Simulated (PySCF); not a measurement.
Os(Cp)2 (C10H10Os), SMILES [Os+2].c1cc[cH-]c1.c1cc[cH-]c1 (of its parts, which are bonded in the computed structure), neutral, multiplicity 1.

The structure is a stationary point at PBE0-D3(BJ)/def2-SVP. The multiplicity is an assumed one; no other spin state was optimised. The isomer is the one that the SMILES or the coordinates give; other isomers of the formula were not compared. The def2 effective core potentials stand for the cores of Os; spin–orbit coupling is left out.

Two levels are set side by side: PBE/def2-SVP (PySCF) and r2SCAN/def2-SVP (PySCF). Same geometry, gas phase. Differences are taken from unrounded values.

```
quantity                       PBE
---------------------------  -----
orbital gap (eV)              4.59
highest occupied level (eV)  -4.62
lowest empty level (eV)      -0.03
mean polarisability (bohr³)  124.6
```

These are the PBE values. What does r2SCAN give? (Estimate from the structure and the level; the computed values follow.)


| quantity | r2SCAN | PBE minus r2SCAN |
|---|---|---|
| orbital gap (eV) | 5.06 | -0.47 |
| highest occupied level (eV) | -4.89 | 0.27 |
| lowest empty level (eV) | 0.18 | -0.20 |
| mean polarisability (bohr³) | 123.2 | 1.4 |

Rough cost on one machine, each run with all the roots and properties that it gave: r2SCAN against PBE about 4 times.
